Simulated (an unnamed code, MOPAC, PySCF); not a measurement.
Complex: NH3 (SMILES N) (first 4 atoms) with CHF3 (SMILES FC(F)F); geometry from B3LYP-D3(BJ)/def2-TZVP, rigid monomers moved along the line of their centres of mass till N1···H9 is 3.17 Å.
(charge 0, multiplicity 1):
```xyz
9

N     -0.07332    -0.09998     0.02945
H      0.71955    -0.60630    -0.34933
H     -0.91135    -0.58100    -0.27843
H     -0.07790     0.81735    -0.40295
F      1.32171     0.53358     4.69326
C      0.09863     0.15625     4.27735
F     -0.79106     1.05306     4.74157
F     -0.18103    -1.03361     4.84071
H      0.05789     0.09252     3.18791
```

Monomers are frozen at their geometry in the pair; levels with a basis set take the counterpoise correction. Rows marked so take none.

Frozen-core correlation. CBS: X⁻³ extrapolation of the correlation energy, Hartree–Fock from the larger set. Rows in 3-21G, 6-311+G**, 6-31G*, STO-3G carry no dispersion term and start afresh at each structure (6-31G* with six Cartesian d functions). MP2/6-31G* freezes PySCF's default core. The state that AM1, PM3 reach isn't checked.

Programs: the unnamed code with Gaussian orbitals; MOPAC for AM1, PM3 (differences of heats of formation); PySCF for 3-21G rows, 6-311+G** rows, 6-31G* rows, STO-3G rows, the dispersion terms. Values without a source in brackets are computed.

Other levels give for the interaction energy: PBE/def2-TZVPPD -2.44; B3LYP/def2-TZVPPD -2.29; B3LYP-D3(BJ)/def2-TZVPPD -2.61; wB97M-V/def2-TZVPPD -2.63; MP2/CBS(aug-cc-pVDZ, aug-cc-pVTZ) + ΔCCSD(T)/aug-cc-pVDZ -2.63 kcal/mol.

Common cheap choices:

```csv
level,interaction energy (kcal/mol),"less -2.63 (MP2/CBS(aug-cc-pVDZ, aug-cc-pVTZ) + ΔCCSD(T)/aug-cc-pVDZ)"
AM1,-1.70,0.93
PM3,-1.27,1.37
HF/STO-3G (no counterpoise),-1.44,1.19
HF/6-31G*,-2.87,-0.24
B3LYP/3-21G (no counterpoise),-4.31,-1.68
B3LYP/6-311+G** (no counterpoise),-2.85,-0.22
M06-2X/6-31G* (no counterpoise),-3.33,-0.70
MP2/6-31G* (no counterpoise),-3.49,-0.85
```
